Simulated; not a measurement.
`BC(F)(F)F` + H₂O → `OC(F)(F)F` + BH₃ at 298.15 K and 1 bar (formal hydrolysis of a C–B bond).

Calculated with an electronic-structure code (gas phase, PBE0-D4/def2-TZVP geometries, no zero-point term in ΔE). CBS: MP2 limit from def2 TZ/QZ plus the TZ coupled-cluster correction, frozen cores. This one scheme is used for every species. One conformer a species, not always the lowest.

| species | CCSD(T)/CBS energy (Eh) | H − E (kJ/mol) | S (J/(mol·K)) |
| --- | --- | --- | --- |
| `BC(F)(F)F` | -363.39214 | 106.9 | 305.3 |
| H₂O | -76.37941 | 66.4 | 188.7 |
| `OC(F)(F)F` | -413.21409 | 90.7 | 289.8 |
| BH₃ | -26.55200 | 78.7 | 188.3 |

H − E and S are ideal-gas, rigid-rotor, harmonic terms from PBE0-D4/def2-TZVP, for one conformer and one mirror image of each species. 1 Eh = 2625.50 kJ/mol, R = 8.31446 J/(mol·K).

Problem. By hand: ΔE, ΔH, ΔS and ΔG.

Solution. ΔE = (-413.21409) + (-26.55200) − (-363.39214) − (-76.37941) = 0.00546 Eh = 14.3 kJ/mol. Δ(H − E) = 90.7 + 78.7 − 106.9 − 66.4 = -3.9, so ΔH = 10.4 kJ/mol. ΔS = 289.8 + 188.3 − 305.3 − 188.7 = -15.9 J/(mol·K). ΔG = 10.4 − 298.15 × (-15.9)/1000 = 15.1 kJ/mol.

Problem. By hand: the equilibrium constant, and the temperature at which ΔG would vanish if ΔH and ΔS stayed fixed.

Solution. log₁₀ K = −ΔG/(RT ln 10) = -2.6. ΔH and −TΔS have one sign here, so there is no such temperature.

TΔS isn't small against ΔH here. A doubt of 5 kJ/mol in ΔE shifts log₁₀ K by 0.9 here. Other conformers and mirror images would add mixing entropy, several J/(mol·K) or more a flexible species. These are equilibria of isolated gas molecules and say nothing of rates. Largest T1 diagnostic: 0.013 (customary marks: 0.02 for closed shells, 0.045 for open ones).

Wall-clock times of runs on species here (3 to 7 atoms): PBE0-D4/def2-TZVP relaxation (4 runs), 0.8 to 18 s each; PBE0-D4/def2-TZVP vibrational analysis (4 runs), 0.8 to 88 s each. They ran on 2 threads (processor not recorded). The program was a development build.
